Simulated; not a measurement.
Values are calculated unless marked as measured or tabulated.
Problem. Ionisation of the actinium ion Ac32+, [Kr] 4d10 4f11, to Ac33+, [Kr] 4d10 4f10, under several functionals. Scalar-relativistic Kohn-Sham, spin-polarised, spherical densities, finite nucleus; open shells are filled with parallel spins first (spin-orbit coupling, left out, can overturn this in heavy ions); a radial shooting solver on a logarithmic mesh with Libxc functionals. Known Delta-SCF values: Wu-Cohen GGA 1270.1 eV; MS2 meta-GGA 1269.2 eV; SCAN 1269.7 eV. What does B86b exchange with PBE correlation give, and what is its highest occupied eigenvalue?

Solution. 1270.1 eV by Delta-SCF; the 4f eigenvalue is -1240.0 eV. NIST: 1240 eV (theoretical).

Run times: 16 timed runs behind this needed 0.16 to 0.21 s of wall time each (median 0.2 s), on one thread (processor not recorded).
